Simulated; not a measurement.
Two members of one family (Series AlCl2X), computed with an electronic-structure code in the gas phase. The two geometries come from different levels. A negative affinity means that the extra electron isn't bound at that geometry and level; within about 0.2 eV of zero the sign isn't settled. Binding counts from free atoms in the multiplicity of their measured ground term, without zero-point energy. A dash marks a value that wasn't run or was left out as unsound. The structures are stationary points that may keep the symmetry of their start. Remarks come from the PBE and PBE0 runs and from stability tests at other levels; not every state was tested. A HOMO above zero means that the electron is unbound at that level and held by the basis, or that self-interaction error raises the level; the energy of removing that electron tells which. HOMO above LUMO (over both spins in singlets and doublets, within one spin in higher multiplets; at PBE or PBE0), or a gap under 0.15 eV within one spin, warns that the state may not be the lowest or that an electron is smeared out.

First: AlCl2(SMe) (singlet, charge 0, r2SCAN-D4/def2-SVP geometry).

```xyz
8

Al    0.8262    1.3624   -0.5478
Cl    2.1868    0.8738    0.9737
Cl    1.1669    3.0459   -1.7392
S    -0.9200    0.1527   -0.9185
C    -0.8190   -1.1579    0.3700
H     0.1188   -1.1079    0.9396
H    -0.8900   -2.1308   -0.1327
H    -1.6697   -1.0382    1.0549
```

| level | HOMO (eV) | LUMO (eV) | gap (eV) | vertical IE (eV) | vertical EA (eV) | vertical triplet (eV) | binding per atom (eV) |
| --- | --- | --- | --- | --- | --- | --- | --- |
| PBE-D4/def2-TZVP | -6.41 | -1.79 | 4.62 | 9.49 | – | 4.86 | 3.65 |
| PBE-D4/def2-TZVPD | -6.46 | -1.97 | 4.49 | – | 0.13 | – | 3.65 |
| r2SCAN-D4/def2-TZVP | -6.68 | -1.38 | 5.29 | 9.59 | – | 4.98 | 3.64 |
| r2SCAN-D4/def2-TZVPD | -6.70 | -1.52 | 5.18 | – | -0.07 | – | 3.64 |
| PBE0-D4/def2-TZVPD | -7.63 | -1.19 | 6.44 | – | -0.02 | – | 3.61 |

Remarks: gap within one spin near zero at PBE or PBE0 (+1 doublet), HOMO above zero (-1 doublet), gap within one spin near zero at PBE or PBE0 (triplet).

Second: AlCl2(vinyl) (singlet, charge 0, PBE0-D4/def2-SVP geometry).

Cartesian coordinates in Å:
```
Al 0.4270 -0.9155 -0.9857
Cl -0.0675 -2.7796 -1.8007
Cl 2.0931 0.0880 -1.7722
C -0.5799 -0.1067 0.4381
C -0.2391 1.0924 0.9371
H -1.4558 -0.6073 0.8726
H 0.6220 1.6580 0.5609
H -0.7998 1.5707 1.7499
```

Estimate the same table for the second.


| level | HOMO (eV) | LUMO (eV) | gap (eV) | vertical IE (eV) | vertical EA (eV) | vertical triplet (eV) | binding per atom (eV) |
| --- | --- | --- | --- | --- | --- | --- | --- |
| PBE-D4/def2-TZVP | -7.39 | -2.53 | 4.86 | 10.23 | – | 4.04 | 4.04 |
| PBE-D4/def2-TZVPD | -7.43 | -2.58 | 4.84 | – | 0.22 | – | 4.04 |
| r2SCAN-D4/def2-TZVP | -7.61 | -2.32 | 5.29 | 10.37 | – | 3.77 | 4.00 |
| r2SCAN-D4/def2-TZVPD | -7.63 | -2.36 | 5.27 | – | 0.21 | – | 4.00 |
| PBE0-D4/def2-TZVPD | -8.53 | -1.71 | 6.82 | – | 0.14 | – | 3.98 |

Remarks: gap within one spin near zero at PBE or PBE0 (+1 doublet), HOMO above zero (-1 doublet).

Run times: 28 timed runs behind this (inputs of 8 atoms) needed 1.6 to 19 s of wall time each (median 6 s), on 4 threads of Arm Neoverse V2. Among them: PBE0-D4/def2-TZVP single point (2 runs), 2.4 to 2.7 s each; PBE-D4/def2-TZVPD single point (4 runs), 2.5 to 6 s each; PBE0-D4/def2-TZVPD single point (4 runs), 3.5 to 15 s each; r2SCAN-D4/def2-TZVP single point (6 runs), 3.6 to 19 s each; r2SCAN-D4/def2-TZVPD single point (4 runs), 4.9 to 15 s each; r2SCAN-D4/def2-SVP relaxation, 11 s. Launch command: `dft run in.yaml --threads 4 --pin off --events-out ev --progress --plain --max-ram 3916MiB`. The times give a sense of scale, and aren't a controlled comparison. The hosts were shared, so the times are rough. The program was a development build.
